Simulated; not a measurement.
Reaction (formal exchange of groups at a B–Se bond): `C#C[Se]BF` + `[SiH3]S` → `FB[SiH2]S` + `C#C[SeH]`

Isolated molecules relaxed with PBE0-D4/def2-TZVP; ΔE leaves out vibrations. CBS: MP2 limit from def2 TZ/QZ plus the TZ coupled-cluster correction, frozen cores. DFT in def2-TZVPP. B3LYP here is the variant with VWN-RPA as its local correlation; programs differ in this. HSE06 is defined as in plane-wave codes. For Se outer-core shells are correlated without core-valence functions, which leaves a few kJ/mol of doubt a bond. Scalar relativity is left out up to krypton. Each species was taken in one conformer, which may not be the lowest.

| level | ΔE (kcal/mol) | difference from CCSD(T)/CBS |
| --- | --- | --- |
| r2SCAN-D4 | 24.3 | 0.1 |
| B3LYP-D4 | 23.3 | -0.9 |
| r2SCANh-D4 | 24.3 | 0.1 |
| ωB97X-V | 23.0 | -1.2 |
| r2SCAN0 | 24.4 | 0.2 |
| HSE06 | 23.0 | -1.2 |
| BHLYP | 23.7 | -0.5 |
| RPA@PBE/def2-TZVPP | 23.5 | -0.7 |
| CCSD(T)/def2-TZVPP | 24.2 | 0.0 |
| CCSD/CBS(def2) | 23.8 | -0.4 |
| CCSD(T)/CBS | 24.2 | 0 |

Largest T1 diagnostic among the species: 0.014.

From BLYP to BHLYP (50 % exact exchange), in def2-TZVPP and without D4, ΔE moves by +1.1 kcal/mol. Leaving LDA and LC-ωPBE aside and taking each functional with its dispersion term where it has one, the values, not all of them listed here, spread over 1.9 kcal/mol, from PBE-D4 to PBE-QIDH. LDA lies +0.9 kcal/mol from PBE without D4.

CCSD(T)/CBS has its own doubt, a few kJ/mol and more with outer-core shells, so smaller differences from it don't rank the levels.

Wall-clock times of runs on species here (5 to 8 atoms): PBE-D4/def2-TZVPP single point (4 runs), 1.5 to 3.4 s each; B3LYP-D4/def2-TZVPP single point (4 runs), 2 to 6 s each; wB97X-V/def2-TZVPP single point (4 runs), 3.7 to 11 s each; PBE0-D4/def2-TZVP vibrational analysis (4 runs), 28 s to 2.8 min each. They ran on 2 threads of various AMD EPYC, Arm Neoverse and Intel Xeon processors (where recorded). Some hosts were shared, and the program was a development build.
